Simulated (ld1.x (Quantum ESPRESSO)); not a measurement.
## Sm (Z = 62): PAW pseudisation with PBE, scalar-relativistic reference atom.

The input file (ld1.x (Quantum ESPRESSO) 7.5):

```
&input
   title='Sm', zed=62., rel=1, dft='PBE', iswitch=3,
   config='[Xe] 4f6 5d0 6s2 6p0',
   nld=4, rlderiv=2.95, eminld=-5.0, emaxld=5.0, deld=0.02
 /
 &inputp
   pseudotype=3, lpaw=.true., tm=.true., lloc=-1, rcloc=2.00,
   nlcc=.true., new_core_ps=.true., rcore=0.55,
   which_augfun='PSQ', rmatch_augfun_nc=.true.,
   file_pseudopw='Sm.UPF', file_wfcaegen='ae.wfc', file_wfcncgen='nc.wfc', file_beta='beta', file_chi='chi', file_wfcusgen='us.wfc'
 /
8
5S  1  0   2.00   0.00  0.55  0.70  0.0
6S  2  0   2.00   0.00  0.55  0.70  0.0
5P  2  1   6.00   0.00  2.20  2.70  0.0
6P  3  1   0.00   0.00  2.20  2.70  0.0
5D  3  2   0.00   0.00  2.25  2.55  0.0
5D  3  2   0.00   4.55  2.25  2.55  0.0
4F  4  3   6.00   0.00  0.85  1.05  0.0
4F  4  3   0.00   0.30  0.85  1.05  0.0
 &test
   configts(1)='4f6 5s2 5p6 5d0 6s2 6p0'
 /
```

Command:

```bash
ld1.x < Sm.in > Sm.out
```

Output (shortened: banner, matrices, multipoles, cross overlaps and the repeated all-electron block are left out):

```
[... start of the log left out ...]
     s(6P/6P) =  1.000000  <r> =   6.0658  <r2> =   42.3694  r(max) =   4.9425

     ------------------------ End of All-electron run ------------------------

     --------------------- Generating PAW atomic setup --------------------

      Generating local potential from pseudized AE potential:
      Matching radius rcloc =   2.0000

      Local pseudo, rcloc= 2.009 Estimated cut-off energy=     6.21 Ry

      Computing core charge for nlcc:

       r > 0.55 : true rho core
      Core charge pseudized with two Bessel functions
      Integrated core pseudo-charge :  21.12
      Wfc-us  5S rcutus= 0.703  Estimated cut-off energy=   167.98 Ry
      Wfc-us  6S rcutus= 0.703  Estimated cut-off energy=   175.98 Ry
      Wfc-us  5P rcutus= 2.712  Estimated cut-off energy=    11.66 Ry
      Wfc-us  6P rcutus= 2.712  Estimated cut-off energy=    21.64 Ry
      Wfc-us  5D rcutus= 2.580  Estimated cut-off energy=    16.87 Ry
      Wfc-us  5D rcutus= 2.580  Estimated cut-off energy=    16.53 Ry
      Wfc-us  4F rcutus= 1.049  Estimated cut-off energy=   141.98 Ry
      Wfc-us  4F rcutus= 1.049  Estimated cut-off energy=   144.43 Ry

     Required augmentation: PSQ   radius:    2.700000

     Q pseudized with Bessel functions
     Expected ecutrho=    1036.8670 due to l1=  0   l2=  3

 %%%%%%%%%%%%%%%%%%%%%%%%%%%%%%%%%%%%%%%%%%%%%%%%%%%%%%%%%%%%%%%%%%%%%%%%%%%%%%
     Error in routine new_paw_hamiltonian (1):
     negative rho
 %%%%%%%%%%%%%%%%%%%%%%%%%%%%%%%%%%%%%%%%%%%%%%%%%%%%%%%%%%%%%%%%%%%%%%%%%%%%%%

     stopping ...
```

The run stopped because the spherical valence density built from the smooth waves and the augmentation charge turned negative at some radius.

The run took about 0.18 s on one core of a shared server CPU.
